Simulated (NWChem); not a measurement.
```json
[
 {"": "A", "SMILES": "[NH]=[Mo](=[NH])([Cl])[Br]", "formula": "MoN2H2BrCl", "geometry optimised at": "PBE0/def2-SVP"},
 {"": "B", "SMILES": "[OH][Pb][Cl]", "formula": "PbHOCl, singlet", "geometry optimised at": "PBE-D3(BJ)/def2-SVP"},
 {"": "C", "SMILES": "Cl[Si@@H]1CCO1", "formula": "C2H5ClOSi", "geometry optimised at": "PBE-D3(BJ)/def2-SVP"},
 {"": "D", "SMILES": "C#CC=C=CCl", "formula": "C5H3Cl", "geometry optimised at": "PBE-D3(BJ)/def2-SVP"}
]
```

Task: Rank by dipole moment, lowest first, as NWChem gives it at CAM-B3LYP/def2-SVP; def2 core potentials past Kr. Flexible species stand in one conformer each, which need not be the lowest.

Result: D (1.27 D), C (2.46 D), A (3.61 D), B (5.39 D)
